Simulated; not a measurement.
`CC(C)(C)[O][In]([F])[Cl]` and `CC(C)OC(C)(C)C` differ in one atom or group.

PBE0-D4/def2-TZVP geometries, multiplicity 1. Each molecule was computed in one conformer, which needn't be the lowest.

Elements past krypton have def2 core potentials.

```tsv
property	`CC(C)(C)[O][In]([F])[Cl]`
HOMO–LUMO gap (B3LYP/def2-TZVPP) / eV	5.28
LUMO energy (ωB97M-V/def2-TZVPP) / eV	-0.51
HOMO energy (PBE/def2-TZVPP) / eV	-6.76
HOMO energy (PBE0/def2-TZVPP) / eV	-8.27
LUMO energy (PBE/def2-TZVPP) / eV	-3.32
HOMO–LUMO gap (ωB97M-V/def2-TZVPP) / eV	10.14
```

Task: Give the same properties after the change, and the shifts. (Best estimate.)

Result: the program gave:
```
                               property  `CC(C)OC(C)(C)C`  shift
  HOMO–LUMO gap (B3LYP/def2-TZVPP) / eV              7.57   2.29
  LUMO energy (ωB97M-V/def2-TZVPP) / eV              2.44   2.95
      HOMO energy (PBE/def2-TZVPP) / eV             -5.54   1.22
     HOMO energy (PBE0/def2-TZVPP) / eV             -7.09   1.18
      LUMO energy (PBE/def2-TZVPP) / eV              0.24   3.56
HOMO–LUMO gap (ωB97M-V/def2-TZVPP) / eV             11.95   1.81
```

With PBE0 the HOMO rises by 1.18 eV and the LUMO rises by 3.46 eV, so the gap widens by about 2.28 eV. PBE moves the HOMO by 1.22 eV and ωB97M-V by 1.14 eV.

B3LYP here is the variant with VWN-RPA as its local correlation; programs differ in this.

Positive LUMOs are unbound, so they and the gaps depend on the basis.

Wall-clock times of runs on species here (17 to 24 atoms): PBE0-D4/def2-TZVPP single point (2 runs), 2.6 to 3.7 s each; B97M-V/def2-TZVPP single point (2 runs), 4.1 to 6 s each; wB97M-V/def2-TZVPP single point (2 runs), 7 to 7.5 s each; PBE0-D4/def2-TZVP relaxation (2 runs), 17 to 55 s each. They ran on one NVIDIA H100 GPU, with 2 to 4 threads of AMD EPYC 7R13 (where recorded). Some hosts and some GPUs were shared with other jobs. The program was a development build.
